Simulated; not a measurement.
Results of a calculation; reference values are marked as such.
All-electron atom: Ra49+ in [Kr] 4d3.

Level of theory: non-relativistic Kohn-Sham, LB94 model potential, spin-polarised, spherical densities, point nucleus; open shells are filled with parallel spins first (spin-orbit coupling, left out, can overturn this in heavy ions); relativity is left out, which matters for an element this heavy (a radial shooting solver on a logarithmic mesh with Libxc functionals).

Energy parts (eV):
kinetic: 582701.41
electron-nucleus: -1276120.95
Hartree: 119555.76
(The LB94 potential has no energy functional, so no total or exchange-correlation energy is given.)

Orbitals (lengths in bohr, moments of r in powers of bohr; <r^-3> diverges for s and p1/2; r(max) is where P^2 peaks):
orbital	occ.	eigenvalue (eV)	<r^-3>	r(max)	<r>	<1/r>
1s down	1	-94266.19	-	0.01141	0.01718	87.48
1s up	1	-94265.96	-	0.01141	0.01718	87.48
2s up	1	-18246.10	-	0.06177	0.07194	20.72
2s down	1	-18243.95	-	0.06177	0.07193	20.72
2p up	3	-17718.39	24610	0.04783	0.06068	20.77
2p down	3	-17717.28	24610	0.04782	0.06067	20.77
3s down	1	-6291.053	-	0.1664	0.1773	8.245
3s up	1	-6290.502	-	0.1664	0.1772	8.250
3p up	3	-6041.120	5688	0.1559	0.1680	8.212
3p down	3	-6040.838	5678	0.1560	0.1681	8.206
3d up	5	-5581.545	1028	0.1215	0.1457	8.139
3d down	5	-5579.220	1027	0.1216	0.1458	8.135
4s up	1	-3009.500	-	0.3448	0.3488	4.126
4s down	1	-3001.745	-	0.3446	0.3487	4.129
4p up	3	-2896.295	1862	0.3393	0.3440	4.083
4p down	3	-2888.757	1868	0.3391	0.3439	4.088
4d up	3	-2695.368	326.9	0.3212	0.3302	3.996
4d down	0	-2688.888	329.2	0.3207	0.3298	4.005
5s up	0	-1776.281	-	0.6040	0.5821	2.476
5s down	0	-1772.613	-	0.6045	0.5828	2.473
5p up	0	-1720.556	841.2	0.6047	0.5823	2.448
5p down	0	-1717.022	840.4	0.6052	0.5829	2.446

The highest occupied level is 4d up at -2695.4 eV. Summed over all electrons, <r^2> = 2.000 bohr^2, which gives a Langevin (diamagnetic) susceptibility term of -1.58 x 10^-6 cm^3/mol. The spin density at the nucleus is -2.607 e/bohr^3 (1s 0.799, 2s -7.917, 3s 8.666, 4s -4.154). The electron density at the nucleus is 4.918e+05 e/bohr^3. For comparison, the ionisation energy in NIST's Atomic Spectra Database is 2731 eV (theoretical). In exact Kohn-Sham theory the highest level is minus the ionisation energy, but local and semilocal functionals leave it too shallow, through self-interaction and a potential that decays too fast; potentials with the right tail come closer. Spin moment in Bohr magnetons: 3.

The calculation behind this took 0.25 s on one thread (processor not recorded).
